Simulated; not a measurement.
Frontier orbitals of CH8AlBSi2 (`C[Si]1([SiH3])[BH][AlH]1`).

```
atom   x (Å)   y (Å)   z (Å)
  C1   2.317  -0.034   0.301
 Si2   0.491  -0.443   0.107
 Si3  -0.732   1.135  -1.060
  B4  -0.646  -1.895   0.426
 Al5  -2.086  -0.518   0.722
  H6   2.825  -0.058  -0.666
  H7   2.454   0.959   0.735
  H8   2.787  -0.770   0.956
  H9  -0.582   2.580  -0.736
 H10  -2.188   0.811  -0.636
 H11  -0.862   1.010  -2.537
 H12  -0.468  -2.956   0.938
 H13  -3.310   0.180   1.452
```

Total charge 0; spin multiplicity 1. The geometry is a stationary point of PBE0-D4/def2-TZVP. Basis def2-TZVPP.

Orbital energies of one run (eV). Highest occupied ones, from the top: -5.55, -6.30, -7.59, -9.11, -9.17, -9.76, -10.90, -11.13, -11.18, -11.65, -13.71, -15.90, -19.29, -72.34. Empty: -1.81, -1.29, -0.60, -0.27, -0.06, 0.46.

Q: Which functional gave them?
A. CAM-B3LYP
B. r2SCANh
C. ωB97M-V
D. BHLYP

A: B. HOMO energies: r2SCANh -5.55, ωB97M-V -7.72, CAM-B3LYP -6.90, BHLYP -6.46 eV.

Wall times of runs on this molecule (13 atoms): PBE0-D4/def2-TZVPP single point, 5.5 s; PBE0-D4/def2-TZVP vibrational analysis, 2.6 min. They ran on 4 threads of Arm Neoverse V1 (where recorded). Some hosts were shared with other jobs. The program was a development build.
